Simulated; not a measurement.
The numbers below are computed, except where a source is named.
Lu I, 71 electrons, occupied as [Xe] 4f14 5d3 (not the ground configuration).

Level of theory: Dirac Kohn-Sham, PBE, spin-unpolarised, spherical densities, finite nucleus; open shells fill j = l - 1/2 first; Fermi nuclear charge, rms radius 5.37 fm (a radial shooting solver on a logarithmic mesh with Libxc functionals).

Energy parts (eV):
total: -396714.52
kinetic: 442065.70
electron-nucleus: -986556.66
Hartree: 155999.21
exchange-correlation: -8222.78

Orbitals (lengths in bohr, moments of r in powers of bohr):
orbital  occ.  eigenvalue (eV)   <1/r>       <r^4>
1s1/2       2        -63141.96   82.18   7.076e-07
2s1/2       2        -10740.57   19.88   0.0001076
2p1/2       2        -10252.97   19.86  0.00006533
2p3/2       4        -9135.487   16.96  0.00009203
3s1/2       2        -2432.639   7.291    0.004025
3p1/2       2        -2216.572   7.208    0.003580
3p3/2       4        -1978.221   6.463    0.004618
3d3/2       4        -1610.912   6.352    0.003187
3d5/2       6        -1558.874   6.173    0.003446
4s1/2       2        -482.8369   3.053     0.09702
4p1/2       2        -394.7891   2.943      0.1076
4p3/2       4        -340.5527   2.684      0.1395
4d3/2       4        -195.6740   2.463      0.1885
4d5/2       6        -185.7692   2.399      0.2051
4f5/2       6          -8.6440   1.843       1.560
4f7/2       8          -7.1229   1.809       1.845
5s1/2       2         -58.9978   1.139       3.653
5p1/2       2         -34.7983  0.9999       6.375
5p3/2       4         -28.0205  0.9059       9.135
5d3/2       3          -1.1972  0.4261       682.4
5d5/2       0          -0.9634  0.3926        1016

The highest occupied level is 5d3/2 at -1.197 eV. The electron density at the nucleus is 1.111e+06 e/bohr^3. The density falls to 0.001 e/bohr^3 at r = 4.86 bohr. Summed over all electrons, <r^2> = 79.73 bohr^2, which gives a Langevin (diamagnetic) susceptibility term of -63.1 x 10^-6 cm^3/mol.

Cost: the run behind this needed 0.29 s (wall time) on one thread (processor not recorded).
